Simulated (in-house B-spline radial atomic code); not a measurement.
Ionisation energies with and without relativity, with size and susceptibility from the Dirac run. Dirac energy differences include first-order Breit, QED and recoil terms. NIST's values go from ground level to ground level; the uncertainty of those that are theory runs from under 0.1 % in few-electron ions to several per cent in heavy many-electron ones. Computed with a radial B-spline atomic code at the basis-set limit: non-relativistic Hartree-Fock and Dirac-Hartree-Fock, averages of the configuration (point nuclei without relativity, finite nuclei with it).

For ions that NIST doesn't list, the configuration is carried over from the isoelectronic series.

```tsv
ion	configuration	configuration after	ionisation non-relativistic (eV)	ionisation Dirac Breit and QED (eV)	tabulated value (eV)	tabulated kind	radius at density 0.001 (bohr)	diamagnetic susceptibility (10⁻⁶ cm³/mol)
B3+	1s2	1s1	258.13	258.15	259.3744	tabulated theory	1.214	-0.22459
N3+	[He] 2s2	[He] 2s1	74.98	75.02	77.4735	measured	2.421	-2.4047
Ce3+	[Xe] 4f1	[Kr] 4d10 5s2 5p6	38.79	34.98	36.906	semi-empirical	3.469	-30.53
Er3+	[Xe] 4f11	[Xe] 4f10	?	?	?	semi-empirical	?	?
Yb3+	[Xe] 4f13	[Xe] 4f12	47.78	41.74	43.61	semi-empirical	3.063	-25.371
Db3+	[Rn] 5f14 6d2	[Rn] 5f14 6d1	33.40	31.46	33	tabulated theory	3.605	-39.769
Sg3+	[Rn] 5f14 6d3	[Rn] 5f14 6d2	35.24	33.22	35.5	semi-empirical	3.649	-40.794
Bh3+	[Rn] 5f14 6d4	[Rn] 5f14 6d3	?	?	?	semi-empirical	?	?
Lv3+	[Rn] 5f14 6d10 7s2 7p1	[Rn] 5f14 6d10 7s2	30.57	32.95	-	-	3.794	-47.912
```

Problem. Fill in the row of Er3+.

Solution. ionisation non-relativistic (eV): 46.86; ionisation Dirac Breit and QED (eV): 41.27; tabulated value (eV): 42.42; radius at density 0.001 (bohr): 3.118; diamagnetic susceptibility (10⁻⁶ cm³/mol): -26.137.

Problem. Fill in the row of Bh3+.

Solution. ionisation non-relativistic (eV): 37.08; ionisation Dirac Breit and QED (eV): 34.98; tabulated value (eV): 37.3; radius at density 0.001 (bohr): 3.653; diamagnetic susceptibility (10⁻⁶ cm³/mol): -41.555.

Timing: 36 timed runs behind this took 0.01 to 2.2 s of wall time each (median 0.17 s), on one thread (processor not recorded).
